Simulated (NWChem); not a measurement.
|  | SMILES | formula | geometry optimised at |
|---|---|---|---|
| A | [F][Ge]([F])([F])[GeH3] | Ge2H3F3 | PBE0/def2-SVP |
| B | C=C[Si](F)(F)F | C2H3F3Si | PBE0/def2-SVP |
| C | [F][Mo](=[O])([F])([F])[OH] | MoHO2F3 | PBE-D3(BJ)/def2-SVP |
| D | CBC | C2H7B | B3LYP/6-31G* (spherical d) |

### Question
Rank by dipole moment, lowest first, as NWChem gives it at Hartree-Fock/def2-SVP; def2 core potentials past Kr. Flexible species stand in one conformer each, which need not be the lowest.

### Answer
D (0.33 D), C (1.03 D), B (3.19 D), A (4.48 D)
